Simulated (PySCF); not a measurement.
Order these species by their calculated properties.

Each SMILES stands for a single optimised conformer of the isolated species, non-relativistic unless stated. Electronic properties by PySCF.

Dipoles, sizes and rotational constants follow the conformer. The torsions of the flexible species, by atom-mapped SMILES:
- `[CH2:1]=[CH:2][CH2:3][C:4]#[C:5]/[CH:6]=[CH:7]/[S:8][SiH3:9]`: C1–C2–C3–C4 -120°, C6–C7–S8–Si9 180°
- `[CH2:1]=[CH:2][C@@H:3]([SiH3:4])[c:5]1[cH:6][cH:7][cH:8][s:9]1`: C1–C2–C3–Si4 100°, C2–C3–C5–C6 132°
- `[CH2:1]=[CH:2][S:3][SiH2:4][NH:5][SiH3:6]`: C1–C2–S3–Si4 4°, C2–S3–Si4–N5 -66°, S3–Si4–N5–Si6 178°
- `[CH2:1]=[CH:2][CH2:3][SiH2:4][c:5]1[cH:6][cH:7][cH:8][s:9]1`: C1–C2–C3–Si4 108°, C2–C3–Si4–C5 -175°, C3–Si4–C5–C6 -7°
- `[OH:1][Si@@:2]1([CH:3]2[CH2:4][CH2:5]2)[CH:6]=[CH:7][O:8]1`: O1–Si2–C3–C4 -23°, H–O1–Si2–C3 164°
- `[CH3:1][C@@H:2]1[C@@H:3]([F:4])[C@@H:5]1[O:6][CH:7]([F:8])[F:9]`: C3–C5–O6–C7 73°, C5–O6–C7–F8 -84°

The conformers of `CN1C[Si@@H](Cl)C[Si@H]1C#N`, `C=C[C@@H]1C=CCC[Si@@H]1Cl`, `C#C[C@@H]1C[SiH2]CC[C@H]1Cl`, `FC(F)O[C@@H]1CC[C@H]2O[C@H]2C1`, `C#CCS[SiH]1CC=CC1` and `CO[C@@H]1[C@H](F)CCC(=O)[C@H]1F` aren't listed.

Question: Rank by HOMO–LUMO gap, highest first (PBE0/pcSseg-1 at GFN2-xTB geometries).
A. `C#CCS[SiH]1CC=CC1`
B. `C#C[C@@H]1C[SiH2]CC[C@H]1Cl`
C. `[C@@H]1(C[C@@H]2O[C@@H]2CC1)OC(F)F`
D. `C=C[C@@H]1C=CCC[Si@@H]1Cl`
E. `[C@@H]1([C@@H](C(CC[C@H]1F)=O)F)OC`
F. `CN1C[Si@@H](Cl)C[Si@H]1C#N`
G. `C=CCC#C/C=C/S[SiH3]`
H. `C=C[C@@H]([SiH3])c1cccs1`

Answer: C (9.21 eV), B (8.23 eV), D (6.98 eV), A (6.86 eV), E (6.40 eV), F (6.24 eV), H (6.03 eV), G (5.29 eV).

Give the two extremes of that set in kcal/mol.

`C=CCC#C/C=C/S[SiH3]`: 122 kcal/mol; `FC(F)O[C@@H]1CC[C@H]2O[C@H]2C1`: 212 kcal/mol.

Question: Rank by HOMO energy, highest first (PBE0/pcSseg-1 at GFN2-xTB geometries).
A. `CO[C@@H]1[C@H](F)CCC(=O)[C@H]1F`
B. `CN1C[Si@@H](Cl)C[Si@H]1C#N`
C. `FC(F)O[C@@H]1CC[C@H]2O[C@H]2C1`
D. `C1C[SiH2]C[C@@H](C#C)[C@@H]1Cl`
E. `C=C[C@@H]([SiH3])c1cccs1`
F. `C=CCC#C/C=C/S[SiH3]`
G. `C=C[C@@H]1C=CCC[Si@@H]1Cl`

Answer: F (-6.12 eV), E (-6.47 eV), G (-6.83 eV), B (-6.95 eV), A (-7.44 eV), D (-7.86 eV), C (-7.96 eV).

By how much do the two ends of that ranking differ?

By 1.84 eV, between `C=CCC#C/C=C/S[SiH3]` and `FC(F)O[C@@H]1CC[C@H]2O[C@H]2C1`.

Question: Rank by smallest rotational constant, highest first (GFN2-xTB).
A. `C=CCC#C/C=C/S[SiH3]`
B. `C=CS[SiH2]N[SiH3]`
C. `O[Si@@]1(C2CC2)C=CO1`
D. `c1ccsc1[SiH2]CC=C`

Answer: C (1.142 GHz), B (0.798 GHz), D (0.472 GHz), A (0.298 GHz).

By how much do the two ends of that ranking differ?

By 0.844 GHz, between `O[Si@@]1(C2CC2)C=CO1` and `C=CCC#C/C=C/S[SiH3]`.

Question: Rank by lowest singlet excitation, lowest first (TDDFT B3LYP/def2-SVPD at GFN2-xTB geometries).
A. `C=CS[SiH2]N[SiH3]`
B. `C[C@@H]1[C@@H](F)[C@@H]1OC(F)F`
C. `O[Si@@]1(C2CC2)C=CO1`
D. `[C@H]1(CO[C@H](F)C1)C(F)F`

Answer: A (5.05 eV), C (5.28 eV), B (7.16 eV), D (7.66 eV).

By how much do the two ends of that ranking differ?

By 2.61 eV, between `FC(F)[C@@H]1CO[C@H](F)C1` and `C=CS[SiH2]N[SiH3]`.

Question: Rank by static isotropic polarisability, lowest first (B3LYP/def2-SVPD at GFN2-xTB geometries).
A. `C=CS[SiH2]N[SiH3]`
B. `FC(F)[C@@H]1CO[C@H](F)C1`
C. `C[C@@H]1[C@@H](F)[C@@H]1OC(F)F`
D. `O[Si@@]1(C2CC2)C=CO1`

Answer: B (63.1 au), C (65.5 au), D (83.7 au), A (105.9 au).

Wall times: PBE0/pcSseg-1 NMR shielding (9 runs, 18 to 21 atoms), 51 s to 2.4 min each; TDDFT B3LYP/def2-SVPD (4 runs, 15 to 16 atoms), 37 s to 1.9 min each. They ran on one thread of various Arm Neoverse and Intel Xeon processors. This isn't a like-for-like benchmark. The hosts were shared, so the times are rough.
